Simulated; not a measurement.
All-electron atom: Hg+ in [Xe] 4f14 5d10 6s1. All-electron calculation, Dirac Kohn-Sham, BLYP, spin-unpolarised, spherical densities, point nucleus. Program: a radial shooting solver on a logarithmic mesh with Libxc functionals.

X-ray form factor f0, the Fourier transform of the density (f0(0) = 79):

| sin(theta)/lambda (1/angstrom) | f0 (electrons) |
|---|---|
| 0.05 | 78.088 |
| 0.1 | 75.593 |
| 0.15 | 72.073 |
| 0.2 | 68.096 |
| 0.25 | 64.065 |
| 0.3 | 60.203 |
| 0.4 | 53.317 |
| 0.5 | 47.584 |
| 0.6 | 42.800 |
| 0.8 | 35.141 |
| 1 | 29.100 |
| 1.25 | 23.314 |
| 1.5 | 19.323 |
| 2 | 14.960 |

Timing: the run behind this took 0.14 s on one thread (processor not recorded).
